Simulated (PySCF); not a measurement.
C3H2F4, charge -1, doublet, at the geometry of the source list (a state made from the parent by changing its charge; the spin is typed, not shown lowest) (in this run its highest filled SCF level lies above zero, so its values depend strongly on the basis, on diffuse functions most of all). Base run: PBE0/6-31G run with PySCF.

PySCF was given this input:
```python
from pyscf import gto, scf, dft, solvent

mol = gto.Mole()
mol.atom = '''
    C     1.359200   -0.363800   -0.281600
    C     0.372700    0.313200    0.271200
    F     0.585100    1.324900    1.126400
    C    -1.103500    0.066900    0.037000
    F    -1.746400   -0.264300    1.162700
    F    -1.722500    1.141400   -0.465400
    F    -1.290900   -0.934600   -0.830600
    H     1.165400   -1.169200   -0.964200
    H     2.381000   -0.114500   -0.055500
'''
mol.basis = '6-31g'
mol.charge = -1
mol.spin = 1
mol.verbose = 4
mol.build()

mf = dft.UKS(mol)
mf.xc = 'pbe0'
mf.kernel()
```

Each row names what was changed in the base input (with any setting that the change needs).

| change | ΔE vs base (kcal/mol) |
|---|---|
| base | 0.000 |
| model = IEF-PCM; solvent = n-hexane; vdw_scale = 1.0 | -28.17 |
| model = IEF-PCM; solvent = acetonitrile | -55.28 |
| model = ddCOSMO; solvent = n-hexane | -25.77 |
| model = IEF-PCM; solvent = n-hexane; vdw_scale = 1.4 | -23.91 |
| model = IEF-PCM; solvent = n-hexane | -26.27 |
| model = COSMO; solvent = n-hexane | -20.99 |
| model = IEF-PCM; solvent = n-hexane; vdw_scale = 1.1 | -27.35 |
| model = IEF-PCM; solvent = n-hexane; r_probe = 0.5 | -22.58 |
| model = IEF-PCM; solvent = n-hexane; lebedev_order = 41 | -26.23 |
| model = C-PCM; solvent = n-hexane | -26.59 |
| model = IEF-PCM; solvent = dichloromethane | -50.36 |

The base is the gas phase, so ΔE is the electrostatic part of solvation at a fixed geometry, without cavity and dispersion terms.

Open shells are given as the SCF converged; they aren't shown to be the lowest states, and a large step between rows can be another state.

The gas-phase anion may not be bound at this level, which the solvent then changes.
